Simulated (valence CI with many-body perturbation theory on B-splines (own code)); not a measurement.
Ac LXXV: calculated level list

Level of theory: configuration interaction combined with many-body perturbation theory (CI+MBPT): five valence electrons over a frozen Dirac-Fock core [Ne], a basis of 9 s, 9 p, 8 d, 6 f, 3 g, 1 h functions for each j, with the one-electron correlation potential Σ1, the two-electron term Σ2, the three-electron term Σ3, Breit, model QED; selected CI, second order for the rest (own B-spline code, finite nucleus).

No measured spectrum was set against this ion. As an estimate, large intervals hold to a few tenths of a per cent, small ones and those within an open d or f shell to about a per cent. Among the levels kept, up to 620 cm⁻¹ of a level comes from second order outside the variational space, and about a tenth of that is noise between levels of different J, which matters for small intervals.

Levels 1 to 45 of 53, with energies above the lowest level, (3s^2 3p1/2^2 3p3/2) J=3/2. "Leading %" is the weight of the configuration and term that name the level; weights of strongly mixed levels are sums over their largest components and can fall short. In the jj column 3d3/2^4 stands for four electrons in 3d with j = 3/2.

```
No.  Configuration  Term    J  E (Ry)  Leading %                      Leading jj      g
  1         3s²3p³   ²P°  3/2    0.00         49      3s^2 3p1/2^2 3p3/2 (100 %)  1.324
  2       3s²3p²3d    ²D  3/2   21.44         43      3s^2 3p1/2^2 3d3/2 (100 %)  0.774
  3       3s²3p²3d    ²D  5/2   36.78         36      3s^2 3p1/2^2 3d5/2 (100 %)  1.184
  4         3s²3p³   ⁴S°  3/2   63.13         55      3s^2 3p1/2 3p3/2^2 (100 %)  1.448
  5         3s²3p³   ²D°  5/2   64.16         99       3s^2 3p1/2 3p3/2^2 (99 %)  1.178
  6         3s²3p³   ²P°  1/2   65.62         99       3s^2 3p1/2 3p3/2^2 (99 %)  0.637
  7          3s3p⁴    ⁴P  5/2   80.59         64       3s 3p1/2^2 3p3/2^2 (93 %)  1.440
  8          3s3p⁴    ²P  3/2   82.97         28       3s 3p1/2^2 3p3/2^2 (55 %)  1.125
  9          3s3p⁴    ²S  1/2   83.45         52       3s 3p1/2^2 3p3/2^2 (79 %)  1.909
 10       3s²3p²3d    ⁴F  5/2   84.24         47   3s^2 3p1/2 3p3/2 3d3/2 (98 %)  0.955
 11       3s²3p²3d    ⁴D  1/2   84.61         77   3s^2 3p1/2 3p3/2 3d3/2 (97 %)  0.283
 12       3s²3p²3d    ⁴F  3/2   84.72         27   3s^2 3p1/2 3p3/2 3d3/2 (85 %)  0.907
 13       3s²3p²3d    ²G  7/2   85.34         56   3s^2 3p1/2 3p3/2 3d3/2 (99 %)  1.001
 14       3s²3p²3d    ²D  5/2   88.26         37   3s^2 3p1/2 3p3/2 3d3/2 (95 %)  1.135
 15       3s²3p²3d    ²P  1/2   89.44         34   3s^2 3p1/2 3p3/2 3d3/2 (83 %)  1.656
 16       3s²3p²3d    ²D  3/2   89.70         25   3s^2 3p1/2 3p3/2 3d3/2 (69 %)  1.197
 17       3s²3p²3d    ⁴D  7/2   98.29         48  3s^2 3p1/2 3p3/2 3d5/2 (100 %)  1.296
 18       3s²3p²3d    ²G  9/2   99.44         65  3s^2 3p1/2 3p3/2 3d5/2 (100 %)  1.169
 19       3s²3p²3d    ²P  3/2   99.57         47   3s^2 3p1/2 3p3/2 3d5/2 (99 %)  1.311
 20       3s²3p²3d    ²F  5/2   99.89         40   3s^2 3p1/2 3p3/2 3d5/2 (99 %)  1.099
 21       3s²3p²3d    ²D  5/2  101.46         40   3s^2 3p1/2 3p3/2 3d5/2 (97 %)  1.284
 22        3s3p³3d   ⁴D°  5/2  101.70         29   3s 3p1/2^2 3p3/2 3d3/2 (97 %)  1.233
 23       3s²3p²3d    ²F  7/2  101.75         67   3s^2 3p1/2 3p3/2 3d5/2 (99 %)  1.126
 24        3s3p³3d   ⁴D°  3/2  101.88         28   3s 3p1/2^2 3p3/2 3d3/2 (97 %)  1.214
 25        3s3p³3d   ⁴P°  1/2  102.14         47   3s 3p1/2^2 3p3/2 3d3/2 (98 %)  2.274
 26       3s²3p²3d    ²D  3/2  102.57         60   3s^2 3p1/2 3p3/2 3d5/2 (99 %)  0.931
 27        3s3p³3d   ²F°  7/2  102.76         26   3s 3p1/2^2 3p3/2 3d3/2 (98 %)  1.208
 28       3s²3p²3d    ²P  1/2  102.87         55   3s^2 3p1/2 3p3/2 3d5/2 (98 %)  1.218
 29        3s3p³3d   ²D°  3/2  104.31         20   3s 3p1/2^2 3p3/2 3d3/2 (82 %)  1.007
 30       3s²3p3d²   ⁴G°  5/2  104.96         21   3s 3p1/2^2 3p3/2 3d3/2 (58 %)  0.835
 31        3s3p³3d   ⁴D°  1/2  105.61         39   3s 3p1/2^2 3p3/2 3d3/2 (84 %)  0.544
 32       3s²3p3d²   ⁴G°  5/2  107.38         30       3s^2 3p1/2 3d3/2^2 (58 %)  0.825
 33       3s²3p3d²   ²P°  1/2  111.27         40       3s^2 3p1/2 3d3/2^2 (83 %)  0.631
 34       3s²3p3d²   ²D°  3/2  111.70         35       3s^2 3p1/2 3d3/2^2 (81 %)  0.800
 35        3s3p³3d   ⁴F°  9/2  115.69         51   3s 3p1/2^2 3p3/2 3d5/2 (99 %)  1.325
 36        3s3p³3d   ⁴D°  5/2  117.34         29   3s 3p1/2^2 3p3/2 3d5/2 (97 %)  1.355
 37        3s3p³3d   ⁴D°  7/2  117.97         33   3s 3p1/2^2 3p3/2 3d5/2 (94 %)  1.264
 38        3s3p³3d   ²D°  3/2  118.34         35   3s 3p1/2^2 3p3/2 3d5/2 (94 %)  1.111
 39        3s3p³3d   ²F°  7/2  119.38         25   3s 3p1/2^2 3p3/2 3d5/2 (84 %)  1.170
 40        3s3p³3d   ²P°  1/2  120.45         47   3s 3p1/2^2 3p3/2 3d5/2 (96 %)  0.734
 41        3s3p³3d   ²D°  5/2  120.60         15   3s 3p1/2^2 3p3/2 3d5/2 (66 %)  1.102
 42        3s3p³3d   ²P°  3/2  120.89         26   3s 3p1/2^2 3p3/2 3d5/2 (81 %)  1.343
 43       3s²3p3d²   ⁴G°  7/2  121.24         51   3s^2 3p1/2 3d3/2 3d5/2 (96 %)  1.011
 44       3s²3p3d²   ²D°  5/2  121.66         23   3s^2 3p1/2 3d3/2 3d5/2 (88 %)  1.039
 45       3s²3p3d²   ⁴D°  3/2  122.17         42   3s^2 3p1/2 3d3/2 3d5/2 (97 %)  1.138
```

The ionisation energy to 3s²3p² ³P0 of the next ion comes out as 9445.1 eV (NIST: 9440 ± 90 eV (theoretical)). All 53 levels together are meant to be complete up to 127.36 Ry.

Timing: the calculation behind this needed 2.8 min (wall time) on one thread of Intel Xeon Platinum 8488C (Sapphire Rapids). The host was shared, so the time is rough.
